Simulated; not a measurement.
## B7N7H20 rod of 2 cages (charge 0, multiplicity 1)

Level of theory: PBE-D3(BJ)/def2-SVP.

| Item | Result |
|---|---|
| HOMO | -4.84 eV |
| dipole moment | 13.34 D |
| LUMO | -1.15 eV |
| HOMO–LUMO gap | 3.69 eV |
| vertical ionisation energy (Delta-SCF) | 7.36 eV |
| total energy | -15471.47 eV |
| cost | very roughly 6 core-minutes |

Bonded distances (Å): B1–N2 1.553, B1–N3 1.553, B1–N4 1.650, B1–H15 1.224, N2–B5 1.640, N2–B7 1.553, N2–H16 1.028, N3–B6 1.640, N3–B8 1.553, N3–H17 1.028, N4–B9 1.569, N4–H18 1.030, N4–H19 1.030, B5–N10 1.572, B5–H20 1.232, B5–H21 1.232, B6–N10 1.572, B6–H22 1.232, B6–H23 1.232, B7–N11 1.553, B7–N12 1.649, B7–H24 1.224, B8–N11 1.553, B8–N13 1.649, B8–H25 1.224, B9–N12 1.569, B9–N13 1.569, B9–H26 1.231, N10–B14 1.572, N10–H27 1.028, N11–B14 1.640, N11–H28 1.028, N12–H29 1.030, N12–H30 1.030, N13–H31 1.030, N13–H32 1.030, B14–H33 1.232, B14–H34 1.232. Angles (°): N2–B1–N3 107.2, N2–B1–N4 107.5, N2–B1–H15 114.2, N3–B1–N4 107.5, N3–B1–H15 114.2, N4–B1–H15 105.9, B1–N2–B5 109.5, B1–N2–B7 113.6, B1–N2–H16 111.0, B5–N2–B7 109.5, B5–N2–H16 101.6, B7–N2–H16 111.0, B1–N3–B6 109.5, B1–N3–B8 113.6, B1–N3–H17 111.0, B6–N3–B8 109.5, B6–N3–H17 101.6, B8–N3–H17 111.0, B1–N4–B9 114.6, B1–N4–H18 108.3, B1–N4–H19 108.3, B9–N4–H18 110.9, B9–N4–H19 110.9, H18–N4–H19 103.2, N2–B5–N10 104.6, N2–B5–H20 107.3, N2–B5–H21 107.3, N10–B5–H20 112.1, N10–B5–H21 112.1, H20–B5–H21 112.8, N3–B6–N10 104.6, N3–B6–H22 107.3, N3–B6–H23 107.3, N10–B6–H22 112.1, N10–B6–H23 112.1, H22–B6–H23 112.8, N2–B7–N11 107.2, N2–B7–N12 107.5, N2–B7–H24 114.2, N11–B7–N12 107.5, N11–B7–H24 114.2, N12–B7–H24 105.9, N3–B8–N11 107.2, N3–B8–N13 107.5, N3–B8–H25 114.2, N11–B8–N13 107.5, N11–B8–H25 114.2, N13–B8–H25 105.9, N4–B9–N12 106.0, N4–B9–N13 106.0, N4–B9–H26 112.7, N12–B9–N13 106.1, N12–B9–H26 112.7, N13–B9–H26 112.7, B5–N10–B6 112.1, B5–N10–B14 112.1, B5–N10–H27 106.7, B6–N10–B14 112.1, B6–N10–H27 106.7, B14–N10–H27 106.7, B7–N11–B8 113.6, B7–N11–B14 109.5, B7–N11–H28 111.0, B8–N11–B14 109.5, B8–N11–H28 111.0, B14–N11–H28 101.6, B7–N12–B9 114.6, B7–N12–H29 108.3, B7–N12–H30 108.3, B9–N12–H29 110.9, B9–N12–H30 110.9, H29–N12–H30 103.2, B8–N13–B9 114.6, B8–N13–H31 108.3, B8–N13–H32 108.3, B9–N13–H31 110.9, B9–N13–H32 110.9, H31–N13–H32 103.2, N10–B14–N11 104.6, N10–B14–H33 112.1, N10–B14–H34 112.1, N11–B14–H33 107.3, N11–B14–H34 107.3, H33–B14–H34 112.8.
